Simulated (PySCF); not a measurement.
Ranking problems on computed properties.

Species are written as SMILES; each is one conformer at its optimised geometry, gas phase, non-relativistic unless stated; the electronic structure was computed with PySCF and density fitting.

The conformers computed, where there is a choice (atom-mapped SMILES and torsion angles):
- `[CH2:1]=[CH:2][Si@H:3]([Cl:4])[SiH2:5][C:6]([CH3:7])([CH3:8])[CH3:9]`: C1–C2–Si3–Cl4 -175°, C2–Si3–Si5–C6 51°, Si3–Si5–C6–C7 -179°
- `[H]/[N:8]=[CH:7]\[CH2:6][SiH2:5][CH2:4][C:2](=[CH2:1])[F:3]`: C1–C2–C4–Si5 -107°, C2–C4–Si5–C6 -67°, C4–Si5–C6–C7 -62°, Si5–C6–C7–N8 96°
- `[CH2:1]=[C:2]([CH3:3])[Si@@H:4]([Cl:5])[CH2:6][CH2:7][SiH2:8][CH3:9]`: C1–C2–Si4–Cl5 -114°, C2–Si4–C6–C7 180°, Si4–C6–C7–Si8 -178°, C6–C7–Si8–C9 -61°
- `[CH3:1][CH:2]([CH3:3])[CH2:4]/[CH:5]=[C:6](\[Cl:7])[SiH2:8][SiH3:9]`: C1–C2–C4–C5 66°, C2–C4–C5–C6 -113°, C5–C6–Si8–Si9 -111°
- `[N:1]#[C:2][CH2:3][CH2:4][C:5]1[CH2:6][O:7][CH2:8]1`: C2–C3–C4–C5 64°, C3–C4–C5–C6 154°
- `[CH3:1][SiH2:2][Si@H:3]([OH:4])[SiH2:5][SiH3:6]`: C1–Si2–Si3–O4 180°, Si2–Si3–Si5–Si6 -58°, H–O4–Si3–Si2 -67°
- `[CH3:1][Si@@H:2]([SiH3:3])[O:4][SiH2:5][SiH3:6]`: C1–Si2–O4–Si5 -54°, Si2–O4–Si5–Si6 95°
- `[SiH3:1][O:2][C:3]([SiH3:4])([SiH3:5])[SiH3:6]`: Si1–O2–C3–Si4 62°
- `[CH3:1][Si@@H:2]([SiH3:3])[SiH2:4][SiH2:5][OH:6]`: C1–Si2–Si4–Si5 -55°, Si2–Si4–Si5–O6 -11°, H–O6–Si5–Si4 -179°
- `[CH3:1][Si@H:2]([OH:3])[SiH:4]([SiH3:5])[SiH3:6]`: C1–Si2–Si4–Si5 169°, H–O3–Si2–C1 53°
- `[CH3:1][SiH2:2][SiH2:3][SiH2:4][O:5][SiH3:6]`: C1–Si2–Si3–Si4 -151°, Si2–Si3–Si4–O5 -19°, Si3–Si4–O5–Si6 173°

Problem. Rank by smallest rotational constant, lowest first (GFN2-xTB).
A. `C=C(C)[Si@@H](Cl)CC[SiH2]C`
B. `[SiH3][SiH2]/C(Cl)=C/CC(C)C`
C. `N#CCC[C]1COC1` [radical]
D. `[H]/N=C\C[SiH2]CC(=C)F`
E. `C=C[Si@H](Cl)[SiH2]C(C)(C)C`

Solution. A (0.373 GHz), B (0.426 GHz), E (0.537 GHz), D (0.906 GHz), C (1.061 GHz).

Problem. By how much do the two ends of that ranking differ?

Solution. By 0.688 GHz, between `N#CCC[C]1COC1` [doublet state] and `C=C(C)[Si@@H](Cl)CC[SiH2]C`.

Problem. Rank by lowest singlet excitation, lowest first (TDDFT CAM-B3LYP/def2-SVPD at GFN2-xTB geometries).
A. `C[SiH2][Si@H](O)[SiH2][SiH3]`
B. `[H]/N=C\C[SiH2]CC(=C)F`
C. `[SiH3]OC([SiH3])([SiH3])[SiH3]`
D. `C[Si@@H]([SiH3])O[SiH2][SiH3]`

Solution. B (5.19 eV), A (5.45 eV), D (6.14 eV), C (6.28 eV).

Problem. Give the two extremes of that set as wavelengths.

Solution. `[H]/N=C\C[SiH2]CC(=C)F`: 239 nm; `[SiH3]OC([SiH3])([SiH3])[SiH3]`: 197 nm.

Problem. Rank by lowest triplet excitation (Tamm–Dancoff), lowest first (TDA CAM-B3LYP/def2-SVPD at GFN2-xTB geometries).
A. `[H]/N=C\C[SiH2]CC(=C)F`
B. `C[Si@@H]([SiH3])O[SiH2][SiH3]`
C. `C[Si@@H]([SiH3])[SiH2][SiH2]O`
D. `[SiH3]OC([SiH3])([SiH3])[SiH3]`
E. `[SiH3][SiH2][Si@@H](O)[SiH2]C`
F. `C[Si@H](O)[SiH]([SiH3])[SiH3]`

Solution. A (4.40 eV), E (4.92 eV), C (5.47 eV), B (5.57 eV), F (5.70 eV), D (5.94 eV).

Problem. By how much do the two ends of that ranking differ?

Solution. By 1.54 eV, between `[SiH3]OC([SiH3])([SiH3])[SiH3]` and `[H]/N=C\C[SiH2]CC(=C)F`.

Problem. Rank by HOMO–LUMO gap, highest first (CAM-B3LYP/def2-SVPD at GFN2-xTB geometries).
A. `[SiH3]OC([SiH3])([SiH3])[SiH3]`
B. `[Si@@H]([SiH2][SiH3])([SiH2]C)O`
C. `C[Si@@H]([SiH3])[SiH2][SiH2]O`
D. `C[Si@@H]([SiH3])O[SiH2][SiH3]`

Solution. A (9.60 eV), D (9.33 eV), C (9.17 eV), B (8.69 eV).

Problem. By how much do the two ends of that ranking differ?

Solution. By 0.91 eV, between `[SiH3]OC([SiH3])([SiH3])[SiH3]` and `C[SiH2][Si@H](O)[SiH2][SiH3]`.

Problem. Rank by static isotropic polarisability, highest first (CAM-B3LYP/def2-SVPD at GFN2-xTB geometries).
A. `[H]/N=C\C[SiH2]CC(=C)F`
B. `O([Si@H]([SiH3])C)[SiH2][SiH3]`
C. `C[Si@H](O)[SiH]([SiH3])[SiH3]`
D. `C[Si@@H]([SiH3])[SiH2][SiH2]O`

Solution. C (133.9 au), D (132.2 au), B (125.8 au), A (94.4 au).

Problem. By how much do the two ends of that ranking differ?

Solution. By 39.5 au, between `C[Si@H](O)[SiH]([SiH3])[SiH3]` and `[H]/N=C\C[SiH2]CC(=C)F`.

Problem. Rank by electronic spatial extent ⟨r²⟩ about the centre of nuclear charge, lowest first (CAM-B3LYP/def2-SVPD at GFN2-xTB geometries).
A. `[SiH3]OC([SiH3])([SiH3])[SiH3]`
B. `C[Si@@H]([SiH3])[SiH2][SiH2]O`
C. `C[SiH2][SiH2][SiH2]O[SiH3]`
D. `C[Si@H](O)[SiH]([SiH3])[SiH3]`

Solution. A (1505 bohr²), B (1735 bohr²), D (1783 bohr²), C (2105 bohr²).

Problem. Give the two extremes of that set in Å².

Solution. `[SiH3]OC([SiH3])([SiH3])[SiH3]`: 422 Å²; `C[SiH2][SiH2][SiH2]O[SiH3]`: 589 Å².

Timing: 11 timed runs behind this (inputs of 16 to 24 atoms) needed 56 s to 2.9 min of wall time each (median 77 s), on one thread of various Arm Neoverse and Intel Xeon processors. The hosts were shared, so the times are rough.
